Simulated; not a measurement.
The lawrencium ion Lr+, configuration [Rn] 5f14 7s2. All-electron calculation, scalar-relativistic Kohn-Sham, PBEsol, spin-polarised, spherical densities, finite nucleus; Fermi nuclear charge, rms radius 5.95 fm (estimated from 0.836 A^(1/3) + 0.57 fm). Program: a radial shooting solver on a logarithmic mesh with Libxc functionals.

Unscreened Slater integrals over Kohn-Sham orbitals (hartree). They are taken over the spin-up orbitals.

| integral | value |
|---|---|
| F0(7s,7s) | 0.28451 |
| F0(7s,5f) | 0.36148 |
| G3(7s,5f) | 0.017785 |
| F0(7s,6p) | 0.34775 |
| G1(7s,6p) | 0.038529 |
| F0(5f,5f) | 0.92274 |
| F2(5f,5f) | 0.45607 |
| F4(5f,5f) | 0.29792 |
| F6(5f,5f) | 0.21892 |
| F0(5f,6p) | 0.69194 |
| F2(5f,6p) | 0.29088 |
| G2(5f,6p) | 0.17723 |
| G4(5f,6p) | 0.13202 |
| F0(6p,6p) | 0.60003 |
| F2(6p,6p) | 0.32703 |

Cost: the calculation behind this needed 0.47 s of wall time on one thread (processor not recorded).
